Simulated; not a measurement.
Values are calculated unless marked as measured or tabulated.
Coulomb parameter of the 5f shell of the californium ion Cf+ in the model configuration [Rn] 5f8 6d2 7s1, as a second difference U = [E(n + 0.5) + E(n - 0.5) - 2 E(n)] / (0.5)^2 with all orbitals relaxed. "Bare": the charge of the atom changes with n. "Screened": the 6d shell takes up the change at fixed total charge, which measures U(5f,5f) + U(6d,6d) - 2 U(5f,6d). Level of theory: scalar-relativistic Kohn-Sham, PBE, spin-unpolarised, spherical densities, point nucleus (a radial shooting solver on a logarithmic mesh with Libxc functionals). Estimate both.

Answer. U(bare) = 13.008 eV, U(screened by 6d) = 3.197 eV, against the Slater integral F0(5f,5f) = 22.494 eV with frozen orbitals.

Time and hardware: 5 timed runs behind this took 0.15 to 0.17 s of wall time each (median 0.16 s), on one thread (processor not recorded).
